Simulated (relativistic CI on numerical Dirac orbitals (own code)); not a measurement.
# Slater and spin-orbit integrals, Bk58+

Computed by Dirac-Coulomb-Breit CI, KLI orbitals optimised for each configuration, model QED (radiative potential, 1s self-energy scaled to tabulated hydrogen-like ionisation energies), unscaled Slater integrals (own radial code, finite nucleus).

Slater integrals F^k, G^k are unscaled and averaged over j, outside the closed core [Ar] 3d10; ζ comes from projecting the Hamiltonian with its Breit term on Σ l·s of the shell.

- 4s²4p⁶4d³: F^2(4d,4d) = 349950, F^4(4d,4d) = 238520, ζ(4d) = 250320 cm⁻¹; <r>(4d) = 0.284, <r^2>(4d) = 0.09242 (bohr units).
- 4s²4p⁶4d²4f: F^2(4d,4d) = 349760, F^4(4d,4d) = 238390, ζ(4d) = 250080, F^2(4d,4f) = 354490, F^4(4d,4f) = 229400, G^1(4d,4f) = 338910, G^3(4d,4f) = 241090, G^5(4d,4f) = 179440, ζ(4f) = 53647 cm⁻¹; <r>(4d) = 0.2842, <r^2>(4d) = 0.09254, <r>(4f) = 0.2596, <r^2>(4f) = 0.0759 (bohr units).
- 4s²4p⁵4d⁴: ζ(4p) = 2.1211e+06, F^2(4d,4d) = 349900, F^4(4d,4d) = 238480, F^2(4p,4d) = 348830, G^1(4p,4d) = 427740, G^3(4p,4d) = 274630, ζ(4d) = 249690 cm⁻¹; <r>(4p) = 0.284, <r^2>(4p) = 0.09179, <r>(4d) = 0.2841, <r^2>(4d) = 0.09244 (bohr units).

(1) Give the Racah parameters of the d shell in 4s²4p⁶4d³.

Averages of the first 10 configurations, taken without configuration mixing, which lowers the lowest level and can move excited configurations by several eV; other configurations of the list can lie among them:

| Configuration | Parity | States | Average energy above the lowest level (eV) |
| --- | --- | --- | --- |
| 4s²4p⁶4d³ | even | 120 | 143.2 |
| 4s²4p⁶4d²4f | odd | 630 | 486.6 |
| 4s²4p⁵4d⁴ | odd | 1260 | 581.2 |
| 4s4p⁶4d⁴ | even | 420 | 1030.9 |
| 4s4p⁶4d³4f | odd | 3360 | 1371.1 |
| 4s²4p⁶4d4f5s | odd | 280 | 1538.5 |
| 4s²4p⁶4d²5s | even | 90 | 1196.0 |
| 4s²4p⁶4d²5p | odd | 270 | 1395.3 |
| 4s²4p⁶4d²5d | even | 450 | 1599.6 |
| 4s²4p⁵4d³5s | odd | 1440 | 1631.5 |

Results:

(1) B = F²/49 − 5F⁴/441 = 4438 cm⁻¹ and C = 35F⁴/441 = 18930 cm⁻¹.

Run time: the calculation behind this took 1.5 s of wall time on one thread of Arm Neoverse V2. The host was shared with other jobs, which can slow a run.
